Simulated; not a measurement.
A set of 12 reactions (substitution), with CCSD(T)/CBS values in kJ/mol:

```tsv
reaction	ΔE
`[CH3][Ge]([OH])([OH])[F]` + `NC[TeH]` → `CNC[TeH]` + `[OH][GeH]([OH])[F]`	77.8
`C=[C](I)[In]([OH])[Cl]` + CH₃NH₂ → `C=C(I)NC` + `[OH][InH][Cl]`	19.0
`CC[O][Hf]([Cl])([N](C)C)[N](C)C` + `BN[SiH3]` → `BN([SiH3])CC` + `C[N](C)[Hf]([OH])([Cl])[N](C)C`	-6.4
`C[N]=[Nb]([CH3])([NH2])[F]` + `[OH][Ga]([F])[F]` → `C[O][Ga]([F])[F]` + `[CH3][Nb](=[NH])([NH2])[F]`	51.5
`CO[Si]1(F)CO1` + `CB(O)S` → `CSB(C)O` + `O[Si]1(F)CO1`	-49.4
`COC(O)[SeH]` + `BS` → `BSC(O)OC` + H₂Se	-11.9
`CSCS[SiH3]` + `Cl[SiH2][NH][GeH2][Cl]` → `C[N]([SiH2]Cl)[GeH2][Cl]` + `[SiH3]SCS`	41.4
`COCCCF` + `NBO` → `NBOCCF` + `COC`	59.1
`C=C(S)OC` + `OCC=S` → `COCC=S` + `C=C(O)S`	14.4
`C=[CH][GeH]1[CH2][CH2]1` + HCl → `C=CCl` + `[CH2]1[CH2][GeH2]1`	44.8
`CNC(C)F` + `[NH2][Zn][SH]` → `C[S][Zn][NH2]` + `CNCF`	47.5
`C=CN(CC)C(C)(C)C` + `[SiH3]N[SiH3]` → `CC(C)(C)N([SiH3])[SiH3]` + `C=CNCC`	12.1
```

Calculated with an electronic-structure code (gas phase, PBE0-D4/def2-TZVP geometries, no zero-point term in ΔE). CCSD(T)/CBS adds triple-zeta CCSD(T) − MP2 to the extrapolated MP2 energy (def2 sets, frozen cores). This one scheme is used for every species. DFT in def2-TZVPP. B3LYP here is the variant with VWN-RPA as its local correlation; programs differ in this. def2 core potentials past Kr. For Ga, Ge, Hf, I, In, Nb, Se, Te outer-core shells are correlated without core-valence functions, which leaves a few kJ/mol of doubt a bond. Scalar relativity is left out up to krypton. Each species was taken in one conformer, which may not be the lowest.

Q: Give the mean, mean absolute and largest difference (level minus CCSD(T)/CBS, kJ/mol) for: PBE0-D4, B3LYP-D4, ωB97M-V, B2PLYP, r2SCAN, PBE0, B3LYP, HF/def2-TZVPP, MP2/def2-TZVPP, CCSD/def2-TZVPP, HF/def2-QZVPP, MP2/def2-QZVPP, SCS-MP2/def2-QZVPP, MP2/CBS(def2). (An estimate is asked.)

A: the program gave:
```csv
level,mean,mean absolute,largest
PBE0-D4,-3.2,5.1,-20.8
B3LYP-D4,-3.4,6.0,-17.1
ωB97M-V,-2.6,3.9,-16.0
B2PLYP,-1.3,4.0,-10.2
r2SCAN,-2.8,5.6,-22.1
PBE0,-3.3,5.5,-21.1
B3LYP,-3.2,6.8,-16.9
HF/def2-TZVPP,-2.0,8.4,18.2
MP2/def2-TZVPP,2.1,3.1,12.9
CCSD/def2-TZVPP,0.3,3.0,6.2
HF/def2-QZVPP,-2.2,8.6,18.4
MP2/def2-QZVPP,1.8,3.5,12.9
SCS-MP2/def2-QZVPP,0.4,1.9,6.5
MP2/CBS(def2),1.7,4.0,13.2
```

The largest T1 diagnostic in the set is 0.020, for `[CH3][Nb](=[NH])([NH2])[F]` (customary mark 0.02).

CCSD(T)/CBS is a level of theory with its own doubt, and the functionals carry their triple-zeta basis error, so these figures describe this set and don't rank the functionals.

Wall times of runs on species here (2 to 28 atoms): PBE0-D4/def2-TZVPP single point (48 runs), 0.2 to 20 s each on 2 to 11 threads, plus one NVIDIA H100 GPU for 11 of the runs; CCSD(T)/def2-QZVPP single point (6 runs), 0.95 to 41 s each on 2 to 4 threads, plus one NVIDIA H100 GPU for 2 of the runs; MP2/def2-QZVPP single point (40 runs), 4.5 to 62 s each on 2 to 11 threads, plus one NVIDIA H100 GPU for 11 of the runs; PBE0-D4/def2-TZVP vibrational analysis (34 runs), 1.5 s to 7.2 min each on 2 to 8 threads, plus one NVIDIA H100 GPU for 2 of the runs. They ran on various AMD EPYC, Arm Neoverse and Intel Xeon processors (where recorded). Some hosts and some GPUs were shared, and the program was a development build.
